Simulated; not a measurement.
Ionisation ladder of curium, from Cm XXIII to Cm XLIV. Each ion is in the ground configuration listed by NIST, and IE = E(next ion) - E(this ion). Method: scalar-relativistic Kohn-Sham, PBE, spin-unpolarised, spherical densities, point nucleus; computed with a radial shooting solver on a logarithmic mesh with Libxc functionals.

species              configuration  E (hartree)  IE, Delta-SCF (eV)  <r> HOMO (bohr)  IE, NIST (eV)    kind  error (eV)
Cm XXIII             [Xe] 4f14 5d6  -31055.0176              587.99            0.725            580  theory        +8.0
Cm XXIV              [Xe] 4f14 5d5  -31033.4094              619.33            0.718            611  theory        +8.3
Cm XXV               [Xe] 4f14 5d4  -31010.6494              651.04            0.711            657  theory        -6.0
Cm XXVI              [Xe] 4f14 5d3  -30986.7240              683.12            0.705            689  theory        -5.9
Cm XXVII             [Xe] 4f14 5d2  -30961.6199              715.54            0.699            723  theory        -7.5
Cm XXVIII            [Xe] 4f14 5d1  -30935.3241              748.30            0.693            755  theory        -6.7
Cm XXIX                  [Xe] 4f14  -30907.8245              928.56            0.635            910  theory       +18.6
Cm XXX      [Kr] 4d10 4f14 5s2 5p5  -30873.7006              964.55            0.630            950  theory       +14.6
Cm XXXI     [Kr] 4d10 4f14 5s2 5p4  -30838.2539              1000.8            0.626            990  theory       +10.8
Cm XXXII    [Kr] 4d10 4f14 5s2 5p3  -30801.4757              1037.3            0.622           1030  theory        +7.3
Cm XXXIII   [Kr] 4d10 4f14 5s2 5p2  -30763.3573              1074.0            0.618           1140  theory       -66.0
Cm XXXIV    [Kr] 4d10 4f14 5s2 5p1  -30723.8903              1110.9            0.615           1180  theory       -69.1
Cm XXXV         [Kr] 4d10 4f14 5s2  -30683.0654              1301.9            0.563           1300  theory        +1.9
Cm XXXVI        [Kr] 4d10 4f14 5s1  -30635.2226              1342.6            0.560           1340  theory        +2.6
Cm XXXVII           [Kr] 4d10 4f14  -30585.8828              1593.2            0.313           1480  theory      +113.2
Cm XXXVIII          [Kr] 4d10 4f13  -30527.3323              1662.9            0.310           1560  theory      +102.9
Cm XXXIX            [Kr] 4d10 4f12  -30466.2202              1733.7            0.306           1650  theory       +83.7
Cm XL               [Kr] 4d10 4f11  -30402.5069              1805.6            0.304           1730  theory       +75.6
Cm XLI              [Kr] 4d10 4f10  -30336.1530              1878.5            0.301           1810  theory       +68.5
Cm XLII              [Kr] 4d10 4f9  -30267.1195              1952.5            0.298           1890  theory       +62.5
Cm XLIII             [Kr] 4d10 4f8  -30195.3680              2027.5            0.295           1980  theory       +47.5
Cm XLIV              [Kr] 4d10 4f7  -30120.8599              2103.5            0.292           2060  theory       +43.5

Reference values: NIST Atomic Spectra Database (exp. = measured, semi-emp. = semi-empirical, theory = theoretical value adopted there). The ionisation energy per charge of the ion left behind rises most, in proportion, at Cm XXIX ([Xe] 4f14), from 26.725 to 32.019 eV. Spin polarisation and multiplet splitting are left out, so open shells lie too high by an amount that depends on their filling. Spin-orbit splitting is averaged out at the scalar-relativistic level.

Beside tabulated values, note that spin-unpolarised runs miss the spin-polarisation part of the exchange energy of open shells, and scalar-relativistic runs lack spin-orbit coupling.

Time and hardware: 23 timed runs behind this took 0.15 to 0.21 s of wall time each (median 0.19 s), on one thread (processor not recorded).
